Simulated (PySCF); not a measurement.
Molecule: SMILES C1=C[Se]CCC1, C5H8Se.

Bonds (- single, = double, # triple, : aromatic): C1=C2, C2-Se3, Se3-C4, C4-C5, C5-C6, C6-C1. C1 carries H7; C2 carries H8; C4 carries H9, H10; C5 carries H11, H12; C6 carries H13, H14.

Frames of a GFN2-xTB Langevin trajectory at 300 K; GIAO PBE0/pcSseg-1 shieldings in PySCF, gas phase, non-relativistic; equivalent atoms averaged within each frame.

References, each an isolated molecule treated in the same way: 13C (186.93 ppm), 1H (31.72 ppm) against TMS; 77Se (1758.31 ppm) against Me2Se. The references are static minima.

How do the shifts (ppm) fluctuate along the trajectory?

## Answers


| time (fs) | C1 | C2 | C4 | C6 | C5 | Se3 | H8 | H7 | H9/H10 | H13/H14 |
| --- | --- | --- | --- | --- | --- | --- | --- | --- | --- | --- |
| optimised geometry | 130.8 | 131.3 | 30.7 | 29.4 | 25.6 | 193 | 6.30 | 6.17 | 2.89 | 2.27 |
| 250 | 133.5 | 131.4 | 40.0 | 34.7 | 25.4 | 169 | 6.38 | 6.15 | 3.40 | 3.09 |
| 425 | 133.4 | 131.6 | 42.3 | 35.2 | 29.9 | 315 | 5.99 | 6.13 | 2.90 | 3.25 |
| 625 | 142.1 | 143.6 | 29.4 | 37.5 | 32.0 | 246 | 6.81 | 6.45 | 3.53 | 3.21 |
| 800 | 122.2 | 126.0 | 24.2 | 30.7 | 22.0 | 70 | 6.21 | 6.41 | 2.38 | 2.83 |
| 1000 | 132.6 | 130.7 | 33.6 | 30.2 | 31.7 | 198 | 6.11 | 6.81 | 2.59 | 2.75 |
| mean of frames | 132.8 | 132.7 | 33.9 | 33.7 | 28.2 | 199 | 6.30 | 6.39 | 2.96 | 3.03 |
| standard deviation | 7.1 | 6.5 | 7.5 | 3.1 | 4.4 | 91 | 0.32 | 0.28 | 0.50 | 0.22 |

5 frames give an uncertainty of the mean of about the standard deviation over 2.2 at best, since frames this close in time may not be independent; classical motion lacks zero-point vibration, and the reference would need the same averaging.

Run times: 6 timed runs behind this (PBE0/pcSseg-1 NMR shielding; inputs of 14 atoms) took 16 to 22 s of wall time each (median 19 s), on one thread of Intel Xeon Platinum 8488C (where recorded). Some hosts were shared, so the times are rough.
